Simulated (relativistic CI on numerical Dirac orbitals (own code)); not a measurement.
**Forbidden lines of Og⁶⁷⁺**

Calculated at this level of theory: Dirac-Coulomb-Breit CI, orbitals from a KLI potential per configuration, a model potential for QED, unscaled Slater integrals (own radial code, finite nucleus).

Configurations in the expansion (outside the closed core [Ar] 3d10 4p6 4d10): 4s2 4f5, 4s2 4f4 5s, 4s2 4f3 5s2, 4s2 4f4 5p, 4s2 4f3 5s 5p, 4s 4f6, 4s2 4f3 5p2, 4s2 4f4 6s. Levels of other configurations are missing.

```csv
λ vac (nm),Lower,Upper,Type,A (s⁻¹),E lower (cm⁻¹),E upper (cm⁻¹)
13.466,4s2 4f5 4G°_5/2 [1],4s2 4f5 2F°_7/2 [15],M1,4.87e+04,0,742592
17.103,4s2 4f5 4G°_5/2 [1],4s2 4f5 2D°_5/2 [12],M1,1.48e+05,0,584678
20.379,4s2 4f5 6H°_5/2 [3],4s2 4f5 4F°_5/2 [25],M1,1.82e+06,429055,919757
20.782,4s2 4f5 4F°_3/2 [4],4s2 4f5 4F°_5/2 [25],M1,6.03e+05,438567,919757
21.150,4s2 4f5 4G°_7/2 [2],4s2 4f5 6F°_7/2 [19],M1,8.96e+05,412617,885427
21.454,4s2 4f5 4G°_7/2 [2],4s2 4f5 6F°_5/2 [17],M1,1.44e+06,412617,878727
21.490,4s2 4f5 6H°_5/2 [3],4s2 4f5 4F°_3/2 [20],M1,2.61e+05,429055,894393
21.863,4s2 4f5 4F°_3/2 [4],4s2 4f5 6F°_1/2 [22],M1,2.64e+06,438567,895964
21.912,4s2 4f5 6H°_5/2 [3],4s2 4f5 6F°_7/2 [19],M1,2.31e+06,429055,885427
21.938,4s2 4f5 4F°_3/2 [4],4s2 4f5 4F°_3/2 [20],M1,9.79e+05,438567,894393
22.149,4s2 4f5 2H°_9/2 [7],4s2 4f5 4G°_7/2 [26],M1,1.20e+06,482882,934375
22.238,4s2 4f5 6H°_5/2 [3],4s2 4f5 6F°_5/2 [17],M1,1.58e+06,429055,878727
22.376,4s2 4f5 4G°_7/2 [2],4s2 4f5 6H°_9/2 [16],M1,3.91e+06,412617,859529
22.719,4s2 4f5 4F°_3/2 [4],4s2 4f5 6F°_5/2 [17],M1,1.33e+06,438567,878727
22.798,4s2 4f5 2L°_15/2 [5],4s2 4f5 4M°_17/2 [23],M1,1.45e+06,461114,899741
22.802,4s2 4f5 4G°_5/2 [1],4s2 4f5 4F°_3/2 [4],M1,1.26e+06,0,438567
23.151,4s2 4f5 4D°_1/2 [6],4s2 4f5 6F°_1/2 [22],M1,4.66e+05,464011,895964
23.235,4s2 4f5 4D°_1/2 [6],4s2 4f5 4F°_3/2 [20],M1,1.68e+06,464011,894393
23.307,4s2 4f5 4G°_5/2 [1],4s2 4f5 6H°_5/2 [3],M1,2.07e+06,0,429055
23.732,4s2 4f5 2L°_15/2 [5],4s2 4f5 4M°_15/2 [18],M1,1.89e+06,461114,882482
24.236,4s2 4f5 4G°_5/2 [1],4s2 4f5 4G°_7/2 [2],M1,2.42e+06,0,412617
24.242,4s2 4f5 2H°_9/2 [7],4s2 4f5 6H°_11/2 [21],M1,1.28e+06,482882,895387
24.565,4s2 4f5 2I°_11/2 [8],4s2 4f5 4L°_13/2 [24],M1,6.82e+05,496281,903362
25.036,4s2 4f5 2K°_13/2 [9],4s2 4f5 4L°_13/2 [24],M1,1.22e+06,503933,903362
25.056,4s2 4f5 2I°_11/2 [8],4s2 4f5 6H°_11/2 [21],M1,7.96e+05,496281,895387
26.013,4s2 4f5 2G°_7/2 [10],4s2 4f5 4F°_5/2 [25],M1,2.70e+05,535330,919757
26.417,4s2 4f5 2K°_13/2 [9],4s2 4f5 4M°_15/2 [18],M1,2.39e+05,503933,882482
26.550,4s2 4f5 2H°_9/2 [7],4s2 4f5 6H°_9/2 [16],M1,2.98e+05,482882,859529
28.564,4s2 4f5 2G°_7/2 [10],4s2 4f5 6F°_7/2 [19],M1,2.66e+05,535330,885427
30.279,4s2 4f5 2H°_9/2 [11],4s2 4f5 6H°_11/2 [21],M1,8.97e+04,565125,895387
```

Terms are leading LS components. Brackets give the number of a level in order of energy, since labels repeat. The list gives strong lines, with weight on those to low levels, among the lowest 200 of 2907 levels, so that lines to higher ones, which can be the strongest, are missing. Levels whose partners in the same complex of configurations lie outside the list can be far off, and so can their lines. Rates are taken at the computed energies, electric ones in the length gauge.

At this charge energies of transitions that change n are usually good to better than 1 %, and those within a shell (Δn = 0) to a few per cent.

LS names give the leading component of a level, which can be under half, so a name can repeat, a term be missing and a line seem to break the LS rules.

Cost: the calculation behind this needed 1.5 s (wall time) on one thread (processor not recorded).
